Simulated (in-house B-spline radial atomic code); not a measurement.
Ionisation energies along the 23-electron series, configuration [Ar] 3d5, as differences of self-consistent energies. Dirac energy differences include first-order Breit, QED and recoil terms. NIST's values go from ground level to ground level; the uncertainty of those that are theory runs from under 0.1 % in few-electron ions to several per cent in heavy many-electron ones. Computed with an all-electron radial atomic-structure program (B-spline basis): Dirac-Hartree-Fock, average of the configuration, finite nuclei.

```csv
ion,configuration after,ionisation energy (eV),IE/(q+1)² (eV),Breit and QED recoil part (eV),tabulated value (eV),tabulated kind,computed minus tabulated (eV)
Tl58+,[Ar] 3d4,6019.4,1.7292,-4.663,5969,tabulated theory,50
Pb59+,[Ar] 3d4,?,?,?,?,tabulated theory,?
Bi60+,[Ar] 3d4,6413.8,1.7237,-5.1429,6358,tabulated theory,56
Po61+,[Ar] 3d4,?,?,?,?,tabulated theory,?
At62+,[Ar] 3d4,6820.9,1.7185,-5.6547,6759,tabulated theory,62
Rn63+,[Ar] 3d4,7029.3,1.7161,-5.9229,6964,tabulated theory,65
Fr64+,[Ar] 3d4,7240.8,1.7138,-6.1995,7172,tabulated theory,69
```

Question: Fill in the row of Pb59+.

Answer: ionisation energy (eV): 6215.0; IE/(q+1)² (eV): 1.7264; Breit and QED recoil part (eV): -4.899; tabulated value (eV): 6162; computed minus tabulated (eV): 53.

Question: Fill in the row of Po61+.

Answer: ionisation energy (eV): 6615.7; IE/(q+1)² (eV): 1.7211; Breit and QED recoil part (eV): -5.3948; tabulated value (eV): 6557; computed minus tabulated (eV): 59.

Where a p, d or f electron is removed, the computed value is a mean over both j, so part of the spin-orbit splitting enters the gap to the tabulated one, beside averaging over terms, missing correlation and the tabulated value's own uncertainty.

Cost: 14 timed runs behind this took 0.36 to 0.85 s of wall time each (median 0.53 s), on one thread (processor not recorded).
